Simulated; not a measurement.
Ideal-gas functions of BFH4N2Si (`NB1N[SiH]1F`) at 800 K and 1 bar, from a frequency run at PBE0-D4/def2-TZVP.

Molar mass 89.94 g/mol, point group C1 (symmetry number 1), electronic degeneracy 1, moments of inertia 47.7, 218.151, 235.974 u Å². Harmonic wavenumbers (cm⁻¹, unscaled): 150, 260, 304, 391, 412, 526, 552, 612, 660, 748, 854, 882, 924, 1015, 1162, 1518, 1635, 2236, 3592, 3625, 3732.

Use S(trans) = R[1.5 ln M + 2.5 ln T − 1.1517]; rotational temperatures θ = 24.2544 K / I; S(rot) = R[ln(√π/σ · √(T³/θAθBθC)) + 1.5]; for each mode x = 1.438777 ν̃/T, S = R[x/(eˣ − 1) − ln(1 − e⁻ˣ)] and H = RT x/(eˣ − 1); 1 cm⁻¹ = 0.0119627 kJ/mol; R = 8.31446 J/(mol·K).

Task: By hand: the entropy, in J/(mol·K).

Result: Translation 185.5. Rotation: θ = 0.5085, 0.1112, 0.1028 K, giving 122.0. Vibration, mode by mode: 19.23, 14.71, 13.44, 11.41, 10.99, 9.08, 8.71, 7.92, 7.36, 6.45, 5.52, 5.30, 4.99, 4.38, 3.55, 2.14, 1.82, 0.76, 0.10, 0.09, 0.08, in all 138.0. Electronic 0.0. Sum 445.5 J/(mol·K).

Task: By hand: H − E and G − E in kJ/mol, counted from the electronic energy.

Result: Zero-point energy ½ × 25790 × 0.0119627 = 154.3; thermal vibration 58.7; translation, rotation and pV give 4 RT = 26.6. H − E = 239.6 kJ/mol, and G − E = 239.6 − 800 × 445.5/1000 = -116.8 kJ/mol.

Vibration gives 31 % of the entropy. The sum counts one conformer and one mirror image; others add a mixing term.

Wall times of runs on this molecule (9 atoms): PBE0-D4/def2-TZVP relaxation, 31 s; PBE0-D4/def2-TZVP vibrational analysis, 2.1 min. They ran on 2 threads of Arm Neoverse V2. The hosts were shared, so the times are rough. The program was a development build.
